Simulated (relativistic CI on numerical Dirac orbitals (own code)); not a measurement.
# One change at a time: Lr C

Base calculation: Dirac-Coulomb-Breit CI, KLI orbitals optimised for each configuration, QED by a radiative potential, unscaled Slater integrals.

Configurations in the expansion (outside the closed core 1s2): 2s², 2s2p, 2p², 2p3s, 2p3p, 2s3s, 2s3p, 2s3d, 2s4s, 2s4p, 2s4d, 2s4f, 3s², 3s3p, 3p². Levels of other configurations are missing.

Variants: (1) P86 correlation estimate; (2) one mean potential for all configurations; (3) only the first 3 configurations. Shifts of the energy above 2s² ¹S0, in eV, for the lowest level and the first level of each name with at least 55 % of one term (blank where a level changes its place among those of its configuration and J or its character, or is not in the variant):

```
    Level     Base  Δ(1)  Δ(2)  Δ(3)
  2s² ¹S0      0.0   0.0   0.0   0.0
2s2p ³P°0    312.7  -0.3  +0.2  +0.4
2s2p ³P°1    353.8  -0.3  +0.2  +0.4
  2p² ³P0    856.6  -0.5  +1.4  +1.2
2s2p ³P°2   7623.1  -0.3  +0.2  -0.5
2s2p ¹P°1   7769.8  -0.3  +0.2  -0.2
  2p² ³P1   8085.9  -0.5  +1.0  -0.2
  2p² ¹D2   8098.7  -0.5  +1.0   0.0
  2p² ³P2  15433.9  -0.5  +0.7  -0.3
  2p² ¹S0  15543.3  -0.5  +0.7  -0.2
 2s3s ³S1  24950.2  +1.1  -1.0      
 2s3s ¹S0  25017.1  +1.1  -0.6      
2s3p ³P°1  25083.5  +1.1  -0.7      
2s3p ³P°0  25089.8  +1.1  -0.6
```

At this charge energies of transitions that change n are usually good to better than 1 %, and those within a shell (Δn = 0) to a few per cent.

Ionisation energy from the two ground configurations alone: base 43158.3 eV. The NIST ASD value (theoretical) is 43200 eV.

LS names give the leading component of a level, which can be under half, so a name can repeat, a term be missing and a line seem to break the LS rules.

Time and hardware: 4 timed runs behind this took 0.09 to 1.1 s of wall time each, on one thread (processor not recorded).
